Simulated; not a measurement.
`C[SiH2][Zn][F]` + HCl → `[F][Zn][Cl]` + `C[SiH3]` at 298.15 K and 1 bar (cleavage of the Zn–Si bond).

Calculated with an electronic-structure code (gas phase, PBE0-D4/def2-TZVP geometries, no zero-point term in ΔE). CCSD(T)/CBS adds triple-zeta CCSD(T) − MP2 to the extrapolated MP2 energy (def2 sets, frozen cores). This one scheme is used for every species. Scalar relativity is left out up to krypton. One conformer a species, not always the lowest.

```csv
species,CCSD(T)/CBS energy (Eh),H − E (kJ/mol),S (J/(mol·K))
`C[SiH2][Zn][F]`,-2208.36076,167.4,349.1
HCl,-460.38127,26.6,186.8
`[F][Zn][Cl]`,-2338.03728,21.5,270.7
`C[SiH3]`,-330.73916,173.3,255.5
```

H − E and S are ideal-gas, rigid-rotor, harmonic terms from PBE0-D4/def2-TZVP, for one conformer and one mirror image of each species. 1 Eh = 2625.50 kJ/mol, R = 8.31446 J/(mol·K).

Question: By hand: ΔE, ΔH, ΔS and ΔG.

Answer: ΔE = (-2338.03728) + (-330.73916) − (-2208.36076) − (-460.38127) = -0.03441 Eh = -90.3 kJ/mol. Δ(H − E) = 21.5 + 173.3 − 167.4 − 26.6 = 0.8, so ΔH = -89.5 kJ/mol. ΔS = 270.7 + 255.5 − 349.1 − 186.8 = -9.7 J/(mol·K). ΔG = -89.5 − 298.15 × (-9.7)/1000 = -86.6 kJ/mol.

Question: By hand: the equilibrium constant, and the temperature at which ΔG would vanish if ΔH and ΔS stayed fixed.

Answer: log₁₀ K = −ΔG/(RT ln 10) = 15.2. ΔG = 0 at ΔH/ΔS = 9227 K, far beyond where these terms or the molecules hold.

The number of gas molecules stays the same, so ΔS is small and ΔH decides. A doubt of 5 kJ/mol in ΔE shifts log₁₀ K by 0.9 here. Other conformers and mirror images would add mixing entropy, several J/(mol·K) or more a flexible species. These are equilibria of isolated gas molecules and say nothing of rates. Largest T1 diagnostic: 0.016 (customary marks: 0.02 for closed shells, 0.045 for open ones).

Wall times of runs on species here (2 to 9 atoms): PBE0-D4/def2-TZVP relaxation (4 runs), 0.65 to 5 s each; PBE0-D4/def2-TZVP vibrational analysis (4 runs), 1.5 to 39 s each. They ran on 2 to 4 threads of various AMD EPYC and Arm Neoverse processors (where recorded). Some hosts were shared, so the times are rough. The program was a development build.
